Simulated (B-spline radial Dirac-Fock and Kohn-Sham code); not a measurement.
**Kohn-Sham estimates against Dirac-Fock for the levels of Ds⁹⁸⁺**

System: darmstadtium as Ds⁹⁸⁺, [Ne] 3s2 (predicted ground configuration).

The density-functional columns are spherical, spin-unpolarised Dirac-Kohn-Sham results without Breit or QED terms: −ε is minus the orbital energy of the initial state and ΔSCF the difference of two total energies. The reference in the last column comes from Dirac-Fock ΔSCF + Breit + QED. All numbers are from a B-spline atomic structure program, in eV; a selection of levels is shown. The Kohn-Sham columns are given as differences from the reference. For the 1s level of heavy atoms much of the gap between ΔSCF and the reference is the Breit and QED part, -1378.4 eV here; for other levels the error of the functional can be larger.

| level | LDA −ε − DF | LDA ΔSCF − DF | Dirac-Fock |
| --- | --- | --- | --- |
| 1s | +257.8 | +1417.4 | 193205.8 |
| 2s | -207.3 | +78.1 | 47654.9 |
| 2p1/2 | -46.0 | +323.5 | 46726.4 |
| 2p3/2 | -164.6 | +98.0 | 36814.7 |
| 3s | -30.2 | +79.0 | 19138.7 |

For the outermost level NIST gives 19100 ± 500 eV (theoretical); the differences from it are LDA −ε +8.57, LDA ΔSCF +117.76, Dirac-Fock +38.72 eV.

Values without a named source are computed, but for edge energies of neutral atoms, which are taken from tables.
